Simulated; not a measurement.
Reactions of Cl₂GeH₅NSi (`Cl[SiH2][NH][GeH2][Cl]`).

Isolated molecules relaxed with PBE0-D4/def2-TZVP; ΔE leaves out vibrations. CBS: MP2 limit from def2 TZ/QZ plus the TZ coupled-cluster correction, frozen cores. DFT in def2-TZVPP. For Ge, Se outer-core shells are correlated without core-valence functions, which leaves a few kJ/mol of doubt a bond. Scalar relativity is left out up to krypton. Each species was taken in one conformer, which may not be the lowest.

| reaction | CCSD/CBS(def2) (kJ/mol) | HF/CBS(def2) (kJ/mol) | ωB97X-V (kJ/mol) |
| --- | --- | --- | --- |
| `Cl[SiH2][NH][GeH2][Cl]` + `C=CCN` → `C=CCN[SiH2]Cl` + `[NH2][GeH2][Cl]` | -4 | -1 | -8 |
| `Cl[SiH2][NH][GeH2][Cl]` + `C[SiH](N)Cl` → `C[SiH](Cl)N[SiH2]Cl` + `[NH2][GeH2][Cl]` | 0 | 4 | -1 |
| `Cl[SiH2][NH][GeH2][Cl]` + H₂Se → `Cl[SiH2][SeH]` + `[NH2][GeH2][Cl]` | 11 | 18 | 11 |
| `Cl[SiH2][NH][GeH2][Cl]` + `C[NH][GeH2][Cl]` → `C[N]([SiH2]Cl)[GeH2][Cl]` + `[NH2][GeH2][Cl]` | 1 | 9 | 0 |
| `Cl[SiH2][NH][GeH2][Cl]` + `CC(N)=O` → `NC(=O)[SiH2]Cl` + `C[NH][GeH2][Cl]` | 144 | 158 | 138 |
| `Cl[SiH2][NH][GeH2][Cl]` + `CN([SiH3])[SiH2]Cl` → `[SiH3]N([SiH2]Cl)[SiH2]Cl` + `C[NH][GeH2][Cl]` | 7 | 17 | 7 |
| `Cl[SiH2][NH][GeH2][Cl]` + `C#C[SiH2]O` → `C#[C][GeH2][Cl]` + `O[SiH2]N[SiH2]Cl` | -27 | -27 | -27 |

(1) Give the CCSD(T)/CBS values in the same order. (An estimate is asked.)

Largest T1 diagnostic: 0.015, for `NC(=O)[SiH2]Cl`.

## Answers

(1) The program gave: -4, 0, 10, -1, 140, 6, -27 kJ/mol.

Wall times of runs on species here (3 to 14 atoms): PBE0-D4/def2-TZVPP single point (17 runs), 0.56 to 17 s each on 2 to 4 threads, plus one NVIDIA H100 GPU for 5 of the runs; PBE0-D4/def2-TZVP vibrational analysis (10 runs), 4.5 s to 1.8 min each on 2 to 4 threads, plus one NVIDIA H100 GPU for one of the runs. They ran on various AMD EPYC, Arm Neoverse and Intel Xeon processors (where recorded). Some hosts and some GPUs were shared, so the times are rough. The program was a development build.
